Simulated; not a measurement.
Input (RI-MP2/def2-TZVPP): A basis named .json is the Basis Set Exchange file of that set.

Input:
```yaml
crystal:
  periodic: [false, false, false]
  atoms:
    - {symbol: Sn, position_ang: [-0.00000000, -0.00000000, -0.28454779]}
    - {symbol: O, position_ang: [0.00000000, 0.00000000, 1.77842369]}
basis:
  gaussian:
    orbitals: def2-TZVPP
    fitting: {mean_field: def2-universal-jkfit, correlation: def2-TZVPP-RIFIT.json}
magnetization: {spin_polarized: true, initial_magnetization: 2}
correlation: {method: mp2, electrons: outside_noble_gas}
```

Output:

```
WARN dft: RAYON_NUM_THREADS=1 ignored (pool sized by the plan → 1); use --threads N
Functional definition: HF
integrals: 0.02 GiB planned
295 factors; integrals over basis functions are off by at most 8.8e-1 eV
260 factors; integrals over basis functions are off by at most 4.7e-1 eV
mean field: 0.13 GiB planned
mean field evaluation 1: about -7835.9845 eV, gradient 3.0e1 eV
mean field evaluation 2: about -7834.2551 eV, gradient 4.0e1 eV
mean field evaluation 4: about -7841.2839 eV, gradient 1.7e0 eV
mean field evaluation 8: about -7841.3728 eV, gradient 5.2e-3 eV
mean field evaluation 16: about -7842.3597 eV, gradient 4.2e-1 eV
mean field evaluation 32: about -7842.1713 eV, gradient 3.0e-4 eV
mean field evaluation 64: about -7841.6872 eV, gradient 6.6e0 eV
mean field evaluation 96: about -7839.6574 eV, gradient 5.8e0 eV
mean field evaluation 128: about -7841.3728 eV, gradient 7.3e-4 eV
mean field -7842.36724337 eV, -288.2016804464 hartree, gradient 1.2e-6 eV, S^2 2.035141; 16 other end points of the search recorded, 0 dependent functions left out
10 core orbitals not correlated
reference -7842.36724337 eV, -288.2016804464 hartree; 6, 4 occupied and 65, 67 virtual orbitals, 260 factors
second order -6.69614840 eV of doubles, -0.00000000 eV of singles
Total energy: -7849.06339177 eV, -288.4477593613 hartree
```
